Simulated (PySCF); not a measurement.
CH10FNSi3, SMILES C[SiH2][Si@@H](N)[SiH2]F.

Geometry: PBE-D3(BJ)/def2-SVP. The structure was generated by enumeration; whether it is a known compound was not checked. Other conformers were not sampled.

Two levels are set side by side: TDA-PBE/def2-SVPD (PySCF) and TDA-CAM-B3LYP/def2-SVPD (PySCF). Vertical, same geometry. The lowest singlet is HOMO→LUMO 99 % with PBE and HOMO→LUMO 74 %, HOMO−1→LUMO 15 % with the other functional; states are paired by order. Differences are taken from unrounded values.

```csv
quantity,TDA-CAM-B3LYP,TDA-PBE,TDA-PBE minus TDA-CAM-B3LYP
lowest singlet excitation (eV),5.63,4.41,-1.23
lowest triplet excitation (TDA) (eV),5.02,4.18,-0.83
first bright state (f over 0.05) (eV),5.84,5.17,-0.67
its oscillator strength,0.06,0.06,-0.01
```

A lower first singlet is the usual sign of a functional without exact exchange. Differences between two approximate levels are no errors against the true value.

Rough cost on one machine, each run with all the roots and properties that it gave: TDA-CAM-B3LYP against TDA-PBE about 5 times.
